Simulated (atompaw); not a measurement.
## How hard is this V PAW (atompaw) potential?

```
Element                 : V
Generator               : atompaw 4.2.0.5
Type                    : PAW
Functional              : PBEsol
Relativity              : scalar-relativistic
Frozen core             : [Ne]
Valence charge          : 13
Reference configuration : 3s2 3p6 3d4 4s1 4p0
Partial waves           : 3s (bound): rc 1.65 bohr; 4s (bound): rc 1.50 bohr; 3p (bound): rc 1.70 bohr; 4p (bound, empty): rc 2.50 bohr; 3d (bound): rc 2.50 bohr; 3d channel at 1 Ry: rc 2.50 bohr
Local potential         : vpsmatchnc scheme with l = 3 at 1 Ry, radius 1.80 bohr
Core correction         : smooth core density matched at 2.45 bohr
Augmentation charge     : sinc compensation charge, radius 1.85 bohr; PAW radius 2.50 bohr; waves and projectors: custom polynom2 7 10 vanderbiltortho
```

The pseudo-atom Hamiltonian at the reference potential is diagonalised in spherical Bessel functions j_l(qr) that vanish at 20 bohr, with q² up to the cutoff. All-electron valence levels (Ry): 3s -4.8783, 4s -0.2854, 3p -2.9719, 4p -0.0752, 3d -0.1794.

**Question.** How do the lowest levels (Ry) of each channel move with the cutoff, and are there ghosts?

**Answer.**

```tsv
cutoff (Ry)	s #1	s #2	s #3	p #1	p #2	p #3	d #1	d #2	f #1	f #2	Σ f·Δε (mRy)
8	-4.6703	-0.2601	0.0091	-0.0756	0.0471	0.1692	-0.1406	0.0543	0.1035	0.2260	17974.1
15	-4.8669	-0.2837	0.0060	-2.9069	-0.0751	0.0474	-0.1711	0.0537	0.1035	0.2260	447.5
21	-4.8781	-0.2854	0.0058	-2.9694	-0.0751	0.0474	-0.1767	0.0536	0.1035	0.2260	26.4
35	-4.8783	-0.2854	0.0058	-2.9717	-0.0752	0.0474	-0.1788	0.0535	0.1035	0.2260	4.0
45	-4.8783	-0.2854	0.0058	-2.9717	-0.0752	0.0474	-0.1790	0.0535	0.1035	0.2260	3.0
60	-4.8783	-0.2854	0.0058	-2.9717	-0.0752	0.0474	-0.1793	0.0535	0.1035	0.2260	1.6
80	-4.8783	-0.2854	0.0058	-2.9718	-0.0752	0.0474	-0.1794	0.0535	0.1035	0.2260	1.0
110	-4.8783	-0.2854	0.0058	-2.9718	-0.0752	0.0474	-0.1794	0.0535	0.1035	0.2260	0.6
400	-4.8783	-0.2854	0.0058	-2.9719	-0.0752	0.0474	-0.1794	0.0535	0.1035	0.2260	0.0
```

Result: no extra level below or beside the all-electron valence levels (s, p, d, f tested); 10 mRy is reached at 30 Ry and 1 mRy at 90 Ry.

The atompaw run behind this took 7 s of wall time on one thread (processor not recorded).
